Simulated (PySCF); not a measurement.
H₉NSi₄, SMILES [SiH2]1[SiH2][SiH2]N[SiH2]1. Atoms are numbered in the order given.

```xyz
14

N      1.6386    -0.3799     0.0572
Si     1.2808     1.3348     0.1653
Si    -1.0755     1.4567     0.0544
Si    -1.6005    -0.8372    -0.1380
Si     0.5722    -1.7635    -0.1103
H      2.6320    -0.6104     0.0944
H      1.9270     2.0979    -0.9484
H      1.8059     1.9199     1.4390
H     -1.5314     2.2402    -1.1319
H     -1.6553     2.0665     1.2878
H     -2.3169    -1.1478    -1.4106
H     -2.4217    -1.3245     1.0098
H      0.8627    -2.5282    -1.3638
H      0.7500    -2.7255     1.0224
```

Geometry: B3LYP-D3(BJ)/def2-SVP. The geometry has at least one imaginary mode, so it is a saddle point at that level. This is a generated structure with no PubChem entry under its InChIKey; it may be hypothetical.

Level of theory: ωB97X/def2-TZVP (PySCF).

ESP charges are fitted to the potential on shells at 1.4 to 2.0 van der Waals radii. Atomic charges (e):

| atom | ESP fit | IAO | meta-Löwdin |
|---|---|---|---|
| N1 | -0.62 | -0.94 | -0.80 |
| Si2 | 0.37 | 0.66 | 0.53 |
| Si3 | 0.11 | 0.17 | 0.11 |
| Si4 | 0.12 | 0.17 | 0.11 |
| Si5 | 0.32 | 0.66 | 0.53 |
| H6 | 0.34 | 0.26 | 0.23 |
| H7 | -0.11 | -0.15 | -0.12 |
| H8 | -0.11 | -0.15 | -0.12 |
| H9 | -0.06 | -0.09 | -0.07 |
| H10 | -0.06 | -0.09 | -0.07 |
| H11 | -0.06 | -0.09 | -0.07 |
| H12 | -0.06 | -0.09 | -0.07 |
| H13 | -0.09 | -0.15 | -0.12 |
| H14 | -0.10 | -0.15 | -0.12 |

Computed Mayer and Wiberg (Löwdin basis) orders of the bonds:
```json
[
 {"bond": "N1–Si2", "Mayer": "1.09", "Wiberg": "1.40"},
 {"bond": "Si2–Si3", "Mayer": "0.94", "Wiberg": "1.08"},
 {"bond": "Si3–Si4", "Mayer": "0.95", "Wiberg": "1.11"},
 {"bond": "N1–Si5", "Mayer": "1.09", "Wiberg": "1.40"},
 {"bond": "Si4–Si5", "Mayer": "0.94", "Wiberg": "1.08"},
 {"bond": "N1–H6", "Mayer": "0.90", "Wiberg": "0.89"},
 {"bond": "Si2–H7", "Mayer": "0.95", "Wiberg": "0.94"},
 {"bond": "Si2–H8", "Mayer": "0.95", "Wiberg": "0.94"},
 {"bond": "Si3–H9", "Mayer": "0.95", "Wiberg": "0.94"},
 {"bond": "Si3–H10", "Mayer": "0.95", "Wiberg": "0.94"},
 {"bond": "Si4–H11", "Mayer": "0.95", "Wiberg": "0.94"},
 {"bond": "Si4–H12", "Mayer": "0.95", "Wiberg": "0.94"},
 {"bond": "Si5–H13", "Mayer": "0.95", "Wiberg": "0.94"},
 {"bond": "Si5–H14", "Mayer": "0.95", "Wiberg": "0.94"}
]
```
